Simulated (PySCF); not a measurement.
## Electron correlation in Po⁺ (polonium, charge +1)

[Xe] 4f14 5d10 6s2 6p3, high-spin 4S determinant. Computed with PySCF 2.14 in x2c-TZVPPall (11s7p6d3f, 83 functions), with the spin-free X2C one-electron Hamiltonian (Gaussian nucleus). Frozen: [Xe] 4f14 5d10; 5 electrons correlated.

```
  level  correlation energy (mhartree)
   CCSD                         -60.54
    (T)                          -1.43
CCSD(T)                         -61.97
```

Diagnostics: T1 = 0.0031, D1 = 0.0070, largest double amplitude 0.043.

Is a single reference adequate?

Yes, within this model without spin-orbit coupling: T1 lies below 0.03 and no double amplitude reaches 0.07.

Spin-orbit coupling is strong in this species, so the high-spin LS determinant is a model state.
